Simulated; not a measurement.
The numbers below are computed, except where a source is named.
Initial-state core-level shifts of the mendelevium ion Md+ when its valence configuration changes from [Rn] 5f13 7s1. Code: a radial shooting solver on a logarithmic mesh with Libxc functionals. Model: scalar-relativistic Kohn-Sham, LDA (Slater exchange, Perdew-Wang correlation), spin-polarised, spherical densities, finite nucleus; open shells are filled with parallel spins first (spin-orbit coupling, left out, can overturn this in heavy ions); Fermi nuclear charge, rms radius 5.89 fm (estimated from 0.836 A^(1/3) + 0.57 fm). Shifts are changes of the shell-averaged eigenvalues in eV (positive: less bound); the change of the density at the nucleus, which sets a Mossbauer isomer shift, is in e/bohr^3, on a base of 1.489e+07.

| valence | 2p | 4p | 6s | 6p | density at nucleus |
|---|---|---|---|---|---|
| 5f14 | +6.083 | +6.303 | +5.021 | +4.108 | -491 |
| 5f13 7s0.5 7p0.5 | -0.925 | -0.922 | -0.951 | -0.933 | -180 |
| 5f12 6d1 7s1 | -5.764 | -6.039 | -4.117 | -3.129 | +216 |
| 5f12 7s2 | -7.146 | -7.395 | -5.568 | -4.486 | +655 |
| 5f13 7p1 | -1.824 | -1.817 | -1.876 | -1.838 | -366 |
| 5f11 6d2 7s1 | -11.699 | -12.286 | -7.995 | -5.961 | +455 |
| 5f12.5 7s1.5 | -3.477 | -3.599 | -2.750 | -2.227 | +307 |
| 5f12 6d2 | -4.648 | -4.942 | -2.923 | -2.021 | -193 |
| 5f13.5 7s0.5 | +3.176 | +3.290 | +2.582 | +2.100 | -266 |

Run times: 10 timed runs behind this needed 0.44 to 0.47 s of wall time each (median 0.46 s), on one thread of Arm Neoverse N1. The hosts were shared with other jobs, which can slow a run.
